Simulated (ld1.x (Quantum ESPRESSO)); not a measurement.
## Cutoff test, Cl (Z = 17), TM

* Element: Cl (Z = 17)
* Generator: ld1.x (Quantum ESPRESSO) 7.5
* Type: norm-conserving Troullier–Martins (Kleinman–Bylander form)
* Functional: BLYP
* Relativity: scalar-relativistic
* Frozen core: [Ne]
* Valence charge: 7
* Reference configuration: 3s2 3p5
* Partial waves: 3s (bound): rc 1.10 bohr; 3d channel at 0.25 Ry: rc 1.65 bohr; 3p (bound): rc 1.55 bohr
* Local potential: the p channel
* Core correction: Bessel-smoothed model core inside 0.95 bohr

The pseudo-atom Hamiltonian at the reference potential is diagonalised in spherical Bessel functions j_l(qr) that vanish at 20 bohr, with q² up to the cutoff. All-electron valence levels (Ry): 3s -1.5099, 3p -0.6218.

Question: How do the lowest levels (Ry) of each channel move with the cutoff, and are there ghosts?

Answer:

| cutoff (Ry) | s #1 | d #1 | d #2 | p #1 | f #1 | f #2 | Σ f·Δε (mRy) |
| --- | --- | --- | --- | --- | --- | --- | --- |
| 8 | -1.3188 | 0.0705 | 0.1621 | -0.5602 | 0.1178 | 0.2468 | 689.9 |
| 12 | -1.3978 | 0.0704 | 0.1614 | -0.6118 | 0.1178 | 0.2468 | 274.2 |
| 18 | -1.4720 | 0.0703 | 0.1606 | -0.6195 | 0.1178 | 0.2468 | 87.2 |
| 30 | -1.4932 | 0.0702 | 0.1598 | -0.6208 | 0.1178 | 0.2468 | 38.2 |
| 40 | -1.4956 | 0.0702 | 0.1593 | -0.6216 | 0.1178 | 0.2468 | 29.4 |
| 50 | -1.5023 | 0.0701 | 0.1593 | -0.6217 | 0.1178 | 0.2468 | 15.5 |
| 60 | -1.5065 | 0.0701 | 0.1592 | -0.6217 | 0.1178 | 0.2468 | 7.1 |
| 80 | -1.5084 | 0.0701 | 0.1592 | -0.6218 | 0.1178 | 0.2468 | 3.0 |
| 110 | -1.5090 | 0.0701 | 0.1592 | -0.6218 | 0.1178 | 0.2468 | 1.9 |
| 140 | -1.5097 | 0.0701 | 0.1592 | -0.6218 | 0.1178 | 0.2468 | 0.4 |
| 180 | -1.5098 | 0.0701 | 0.1592 | -0.6218 | 0.1178 | 0.2468 | 0.3 |
| 400 | -1.5099 | 0.0701 | 0.1592 | -0.6218 | 0.1178 | 0.2468 | 0.0 |

Result: no extra level below or beside the all-electron valence levels (s, d, p, f tested); 10 mRy is reached at 60 Ry and 1 mRy at 140 Ry.

Timing: the run behind this needed 1.2 s of wall time on one thread (processor not recorded).
